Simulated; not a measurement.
All-electron atom: Mo3+ in [Kr] 4d3. All-electron calculation, scalar-relativistic Kohn-Sham, r2SCAN, spin-polarised, spherical densities, finite nucleus; open shells are filled with parallel spins first (spin-orbit coupling, left out, can overturn this in heavy ions); meta-GGA in the generalised Kohn-Sham scheme; Fermi nuclear charge, rms radius 4.4091 fm. Program: a radial shooting solver on a logarithmic mesh with Libxc functionals.

Local quantities along the radius. ELF = 1/(1 + alpha^2) is the electron localisation function; alpha = (tau - tau_W)/tau_unif compares the Pauli kinetic energy density with that of the uniform gas (summed over spins); r v_xc is r times the local exchange-correlation potential of spin up (hartree bohr, multiplicative part alone); -r V(r) is the screened charge that the Kohn-Sham potential of spin up presents (atomic units); s = |grad rho|/(2 (3 pi^2)^(1/3) rho^(4/3)) is the reduced gradient. tau is taken from the large components.

r (bohr)	ELF	alpha	r v_xc	-r V(r)	s
0.00241	1.000	0.02246	-0.1409	41.59	0.5306
0.003189	0.999	0.02401	-0.1701	41.44	0.5041
0.004219	0.999	0.02665	-0.2071	41.24	0.4896
0.005582	0.999	0.03098	-0.2526	40.98	0.4861
0.007445	0.999	0.03843	-0.3090	40.63	0.4939
0.009851	0.997	0.05106	-0.3729	40.18	0.5138
0.01303	0.994	0.07447	-0.4444	39.60	0.5478
0.01725	0.985	0.1220	-0.5221	38.87	0.5986
0.02282	0.950	0.2291	-0.6057	37.95	0.6656
0.03044	0.802	0.4974	-0.6652	36.76	0.7315
0.04027	0.477	1.047	-0.5667	35.19	0.7130
0.05328	0.307	1.504	-0.6586	33.50	0.5091
0.0705	0.450	1.105	-0.7816	31.49	0.3039
0.09328	0.710	0.6398	-0.9950	29.22	0.3184
0.1234	0.762	0.5587	-1.069	26.53	0.4587
0.1646	0.501	0.9986	-0.9750	23.40	0.5793
0.2178	0.281	1.599	-0.9190	20.18	0.3721
0.2882	0.564	0.8796	-1.294	17.19	0.2092
0.3813	0.775	0.5385	-1.422	14.10	0.3780
0.5045	0.662	0.7139	-1.312	11.33	0.6674
0.6675	0.219	1.890	-0.9497	8.856	0.7637
0.8903	0.428	1.156	-1.157	7.159	0.3191
1.178	0.786	0.5223	-1.318	5.794	0.4903
1.559	0.684	0.6793	-1.246	4.783	0.8817
2.062	0.338	1.398	-0.8332	3.972	1.547
2.729	0.079	3.423	-0.5068	3.531	2.892
3.611	0.009	10.49	-0.3154	3.318	6.559
4.816	0.000	57.85	-0.1266	3.127	21.06

On this mesh the ELF has minima near r = 0.053, 0.22, 0.77 bohr, which separate the shells, and maxima near 0.11 (0.77), 0.38 (0.78), 1.2 (0.79).

The run behind this needed 0.18 s on one thread (processor not recorded).
